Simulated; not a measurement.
Total energies of Ti(OPh)Me3 (C9H14OTi) from the program at B97M-V/def2-TZVP, gas phase (1 Eh = 27.2114 eV = 2625.5 kJ/mol). The reference geometry is relaxed at r2SCAN-D4/def2-SVP.

```csv
state,geometry,energy (Eh)
charge 0 singlet,reference,-1276.05963
charge 1 doublet,reference,-1275.76517
charge -1 doublet,reference,-1276.06870
free Ti atom (triplet),–,-849.12684
free O atom (triplet),–,-75.07203
free C atom (triplet),–,-37.85881
free H atom (doublet),–,-0.50030
```

Problem. Work out the vertical ionisation energy to the doublet.

Solution. E(charge 1 doublet) − E(charge 0 singlet) = -1275.76517 − (-1276.05963) = 0.29446 Eh = 8.01 eV. For comparison, −ε of the highest occupied level is 5.82 eV at this level, 2.19 eV less.

Problem. Work out the vertical electron affinity, to the doublet.

Solution. E(charge 0 singlet) − E(charge -1 doublet) = -1276.05963 − (-1276.06870) = 0.00907 Eh = 0.25 eV. The basis lacks diffuse functions, which makes affinities too small.

Problem. Give the fundamental gap IE − EA, the Mulliken electronegativity (IE + EA)/2 and the hardness (IE − EA)/2.

Solution. From the values in Eh: IE − EA = 0.29446 − 0.00907 = 0.28539 Eh = 7.77 eV; (IE + EA)/2 = 4.13 eV; (IE − EA)/2 = 3.88 eV. The HOMO–LUMO gap of the same run is 3.40 eV, 4.37 eV smaller than the fundamental gap.

Problem. What is the binding energy per atom against free atoms?

Solution. Atoms: 1 × (-849.12684) + 1 × (-75.07203) + 9 × (-37.85881) + 14 × (-0.50030) = -1271.93236 Eh. Binding: -1271.93236 − (-1276.05963) = 4.12727 Eh = 112.31 eV, or 4.49 eV for each of 25 atoms (no zero-point energy, no counterpoise term).

The restricted singlet is unstable towards broken spin symmetry in Hartree–Fock (as tested in another run); at B97M-V/def2-TZVP this wasn't settled. At B97M-V/def2-TZVP the highest occupied level of the charge -1 doublet lies above zero (up to 1.97 eV). By energy differences its removal costs 0.25 eV (vertical, to the charge 0 singlet, at B97M-V/def2-TZVP); self-interaction error and the lack of diffuse functions both raise the level.

Time and hardware: 3 timed runs behind this (B97M-V/def2-TZVP single point; inputs of 25 atoms) took 43 s to 2.7 min of wall time each, on 4 threads of Intel Xeon Platinum 8259CL. Launch command: `dft run in.yaml --threads 4 --pin off --events-out ev --progress --plain --max-ram 6963MiB`. The hosts were shared, so the times are rough. The program was a development build.
